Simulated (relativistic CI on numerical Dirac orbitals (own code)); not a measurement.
## Mc CIX: sensitivity of the levels to the model

Base calculation: Dirac-Coulomb-Breit CI, separate exchange-only KLI orbitals for each configuration, model QED, unscaled Slater integrals.

Configuration list (outside the closed core 1s2): 2s²2p³, 2s2p⁴, 2p⁵, 2s²2p²3s, 2s²2p²3p, 2s²2p²3d, 2p⁴3s, 2s2p³3s, 2p⁴3p, 2s²2p²4s, 2p⁴3d, 2s²2p²4p, 2s2p³3p, 2s²2p3s², 2s²2p²4d, 2s²2p²4f, 2s2p³3d, 2s²2p3s3p, 2s²2p3s3d, 2s²2p²5s, 2s²2p²5p, 2s²2p3p², 2s²2p²5d, 2s²2p²5f, 2s²2p²5g, 2s²2p3p3d, 2s²2p3d², 2s2p²3s², 2s2p³4s, 2s2p²3s3p, 2s2p³4p, 2s2p³4d, 2s2p³4f, 2s2p²3s3d, 2s2p²3p², 2s2p²3p3d. Levels of other configurations are missing.

Variants: (1) Breit term removed; (2) one mean potential for all configurations. Shifts of the energy above 2s²2p³ ²P°3/2, in eV, for the lowest level and the first level of each name with at least 55 % of one term (blank where a level changes its place among those of its configuration and J or its character, or is not in the variant):

```csv
Level,Base,Δ(1),Δ(2)
2s²2p³ ²P°3/2,0.0,0.0,0.0
2s²2p³ ⁴S°3/2,12987.5,+147.2,+0.2
2s²2p³ ²D°5/2,12996.3,+186.9,+0.2
2s²2p³ ²P°1/2,13118.6,+134.3,+0.2
2s2p⁴ ⁴P5/2,13590.1,+65.9,+0.5
2s2p⁴ ²S1/2,13804.1,+18.9,+0.5
2s2p⁴ ⁴P3/2,26681.5,+178.1,+0.5
2s2p⁴ ²D5/2,26712.6,+231.4,+0.5
2s2p⁴ ²D3/2,26875.0,+197.8,+0.5
2s2p⁴ ²P1/2,26879.9,+179.4,+0.5
2p⁵ ²P°3/2,27554.4,+74.4,+1.3
2s²2p²3s ⁴P3/2,32785.2,+188.7,-3.8
2s²2p²3s ²D5/2,32792.0,+225.1,-3.7
2s²2p²3s ²P1/2,32804.0,+191.4,-3.9
2s²2p²3s ²D3/2,32810.3,+218.0,-3.8
2s²2p²3p ²F°7/2,36792.4,+238.7,-2.8
2s²2p²3p ²D°5/2,36851.5,+229.1,-2.6
2s²2p²3d ²G7/2,36969.5,+244.4,-3.8
```

At this charge energies of transitions that change n are usually good to better than 1 %, and those within a shell (Δn = 0) to a few per cent.

Ionisation energy from the two ground configurations alone: base 42968.7 eV; Breit term removed 43031 eV.

LS names give the leading component of a level, which can be under half, so a name can repeat, a term be missing and a line seem to break the LS rules.

Time and hardware: 3 timed runs behind this took 1.1 to 2.4 s of wall time each, on one thread (processor not recorded).
